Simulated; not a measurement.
`Cl[CH2][ZnH]` + CH₃OH → `C[O][ZnH]` + `CCl` at 400 K and 1 bar (ligand exchange at a Zn–C bond).

Gas-phase electronic energies from the program, PBE0-D4/def2-TZVP geometries. CBS: MP2 limit from def2 TZ/QZ plus the TZ coupled-cluster correction, frozen cores. This one scheme is used for every species. Scalar relativity is left out up to krypton.

```json
{"species": "`Cl[CH2][ZnH]`", "CCSD(T)/CBS energy (Eh)": "-2277.98947", "H − E (kJ/mol)": "110.2", "S (J/(mol·K))": "321.6"}
{"species": "CH₃OH", "CCSD(T)/CBS energy (Eh)": "-115.61712", "H − E (kJ/mol)": "151.2", "S (J/(mol·K))": "252.6"}
{"species": "`C[O][ZnH]`", "CCSD(T)/CBS energy (Eh)": "-1893.99751", "H − E (kJ/mol)": "147.6", "S (J/(mol·K))": "321.6"}
{"species": "`CCl`", "CCSD(T)/CBS energy (Eh)": "-499.63220", "H − E (kJ/mol)": "114.2", "S (J/(mol·K))": "247.0"}
```

H − E and S are ideal-gas, rigid-rotor, harmonic terms from PBE0-D4/def2-TZVP. 1 Eh = 2625.50 kJ/mol, R = 8.31446 J/(mol·K).

Question: By hand: ΔE, ΔH, ΔS and ΔG.

Answer: ΔE = (-1893.99751) + (-499.63220) − (-2277.98947) − (-115.61712) = -0.02312 Eh = -60.7 kJ/mol. Δ(H − E) = 147.6 + 114.2 − 110.2 − 151.2 = 0.4, so ΔH = -60.3 kJ/mol. ΔS = 321.6 + 247.0 − 321.6 − 252.6 = -5.6 J/(mol·K). ΔG = -60.3 − 400 × (-5.6)/1000 = -58.1 kJ/mol.

Question: By hand: the equilibrium constant, and the temperature at which ΔG would vanish if ΔH and ΔS stayed fixed.

Answer: log₁₀ K = −ΔG/(RT ln 10) = 7.6. ΔG = 0 at ΔH/ΔS = 10768 K, far beyond where these terms or the molecules hold.

The number of gas molecules stays the same, so ΔS is small and ΔH decides. A doubt of 5 kJ/mol in ΔE shifts log₁₀ K by 0.7 here. These are equilibria of isolated gas molecules and say nothing of rates. Largest T1 diagnostic: 0.017 (customary marks: 0.02 for closed shells, 0.045 for open ones).

Wall-clock times of runs on species here (5 to 7 atoms): PBE0-D4/def2-TZVP relaxation (4 runs), 6 to 15 s each; PBE0-D4/def2-TZVP vibrational analysis (4 runs), 16 to 59 s each. They ran on 2 threads of AMD EPYC 7R13 or Arm Neoverse V2 (where recorded). Some hosts were shared, so the times are rough. The program was a development build.
